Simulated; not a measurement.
Results of a calculation; reference values are marked as such.
Species: Md28+. Configuration: [Kr] 4d10 4f14 5s1 5p6 5d5 6p1 (not the ground configuration). Code: a radial shooting solver on a logarithmic mesh with Libxc functionals. Model: scalar-relativistic Kohn-Sham, AM05, spin-polarised, spherical densities, point nucleus; open shells are filled with parallel spins first (spin-orbit coupling, left out, can overturn this in heavy ions).

Normalised radial functions P(r) = r R(r), r in bohr:

| r | 5s up | 5p down | 5d down |
|---|---|---|---|
| 0.0006575 | 0.1758 | 0.0048 | 0.0000 |
| 0.000863 | 0.2054 | 0.0073 | 0.0000 |
| 0.001142 | 0.2387 | 0.0112 | 0.0001 |
| 0.001499 | 0.2727 | 0.0172 | 0.0002 |
| 0.001983 | 0.3071 | 0.0264 | 0.0003 |
| 0.002624 | 0.3370 | 0.0405 | 0.0007 |
| 0.003444 | 0.3558 | 0.0610 | 0.0014 |
| 0.004557 | 0.3562 | 0.0919 | 0.0028 |
| 0.005981 | 0.3270 | 0.1349 | 0.0056 |
| 0.007914 | 0.2539 | 0.1958 | 0.0114 |
| 0.01047 | 0.1265 | 0.2750 | 0.0230 |
| 0.01374 | -0.0499 | 0.3652 | 0.0442 |
| 0.01819 | -0.2643 | 0.4557 | 0.0840 |
| 0.02387 | -0.4504 | 0.5085 | 0.1505 |
| 0.03158 | -0.5243 | 0.4721 | 0.2584 |
| 0.04179 | -0.3732 | 0.2832 | 0.4077 |
| 0.05485 | 0.0193 | -0.0623 | 0.5660 |
| 0.07258 | 0.5186 | -0.4815 | 0.6633 |
| 0.09526 | 0.7362 | -0.6978 | 0.5681 |
| 0.126 | 0.3339 | -0.4288 | 0.1684 |
| 0.1668 | -0.5436 | 0.3211 | -0.4534 |
| 0.2189 | -1.0358 | 0.9396 | -0.8937 |
| 0.2896 | -0.4106 | 0.6904 | -0.6865 |
| 0.3802 | 0.9068 | -0.4290 | 0.2200 |
| 0.503 | 1.6916 | -1.4683 | 1.2297 |
| 0.6656 | 1.3069 | -1.4670 | 1.4845 |
| 0.8736 | 0.5346 | -0.7652 | 0.9573 |
| 1.156 | 0.1031 | -0.1981 | 0.3265 |
| 1.517 | 0.0088 | -0.0241 | 0.0559 |
| 2.007 | 0.0002 | -0.0010 | 0.0035 |
| 2.656 | 0.0000 | 0.0000 | 0.0001 |

5s up: eigenvalue -1187.8 eV, 4 radial nodes at r = 0.0128, 0.0543, 0.141, 0.317 bohr, <r> = 0.532 bohr, 90 % of the charge inside 0.743 bohr. 5p down: eigenvalue -997.18 eV, 3 radial nodes at r = 0.0526, 0.150, 0.347 bohr, <r> = 0.587 bohr, 90 % of the charge inside 0.823 bohr. 5d down (empty): eigenvalue -827.32 eV, 2 radial nodes at r = 0.137, 0.360 bohr, <r> = 0.637 bohr, 90 % of the charge inside 0.902 bohr.

Time and hardware: the run behind this took 0.24 s (wall time) on one thread (processor not recorded).
